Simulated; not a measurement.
Species: Bh7+. Configuration: [Rn] 5f14 (the NIST ground configuration). Calculated with a radial shooting solver on a logarithmic mesh with Libxc functionals: scalar-relativistic Kohn-Sham, LB94 model potential, spin-polarised, spherical densities, finite nucleus; Fermi nuclear charge, rms radius 5.97 fm (estimated from 0.836 A^(1/3) + 0.57 fm).

Unscreened Slater integrals over Kohn-Sham orbitals (hartree). They are taken over the spin-up orbitals.

integral,value
"F0(5f,5f)",1.1063
"F2(5f,5f)",0.56169
"F4(5f,5f)",0.37261
"F6(5f,5f)",0.27601
"F0(5f,6p)",0.81962
"F2(5f,6p)",0.34305
"G2(5f,6p)",0.18084
"G4(5f,6p)",0.14173
"F0(5f,6s)",0.95020
"G3(5f,6s)",0.26593
"F0(5f,5d)",1.2221
"F2(5f,5d)",0.61255
"F4(5f,5d)",0.40636
"G1(5f,5d)",0.75444
"G3(5f,5d)",0.47224
"G5(5f,5d)",0.33954
"F0(6p,6p)",0.70817
"F2(6p,6p)",0.39122
"F0(6p,6s)",0.77126
"G1(6p,6s)",0.46439
"F0(6p,5d)",0.85654
"F2(6p,5d)",0.29383
"G1(6p,5d)",0.081774
"G3(6p,5d)",0.080147
"F0(6s,6s)",0.86709
"F0(6s,5d)",1.0115
"G2(6s,5d)",0.18371
"F0(5d,5d)",1.3844
"F2(5d,5d)",0.73084
"F4(5d,5d)",0.50016

Run time: the calculation behind this took 0.43 s on one thread (processor not recorded).
